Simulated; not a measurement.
The numbers below are computed, except where a source is named.
Isoelectronic series with 65 electrons, all held in the configuration [Kr] 4d10 4f14 5s2 5p3, which need not be the ground one along the series. Code: a radial shooting solver on a logarithmic mesh with Libxc functionals. Model: Dirac Kohn-Sham, BLYP, spin-unpolarised, spherical densities, finite nucleus; open shells are shared between the two j in proportion to 2j + 1; Fermi nuclear charge, rms radius of each element as measured or else 0.836 A^(1/3) + 0.57 fm. Total energies (hartree) and orbital eigenvalues (hartree):

ion    E (hartree)      5p3/2      5p1/2      5s1/2      4f7/2
Pa26+  -27011.3542  -27.78874  -30.17325  -32.51231  -36.10808
Np28+  -28530.8175  -31.17344  -33.95686  -36.44934  -40.86452
Am30+  -30105.7273  -34.73436  -37.96699  -40.61466  -45.87402
Bk32+  -31740.3153  -38.47150  -42.20945  -45.01684  -51.13468
Es34+  -33434.5803  -42.38536  -46.69043  -49.65906  -56.64546
Md36+  -35191.6629  -46.47632  -51.41717  -54.54915  -62.40504
Lr38+  -37014.1668  -50.74486  -56.39774  -59.69459  -68.41233
Db40+  -38905.8432  -55.19150  -61.64143  -65.10510  -74.66617
Bh42+  -40869.6641  -59.81691  -67.15851  -70.78952  -81.16567
Mt44+  -42908.6789  -64.62184  -72.96044  -76.75698  -87.91004
Rg46+  -45027.9662  -69.60693  -79.06068  -83.02056  -94.89825
Mc50+  -49526.6828  -80.12075  -92.21850  -96.48807  -109.6028
Ts52+  -51917.3788  -85.65112  -99.31294  -103.7214  -117.3174

Time and hardware: 13 timed runs behind this needed 0.11 to 0.12 s of wall time each (median 0.12 s), on one thread (processor not recorded).
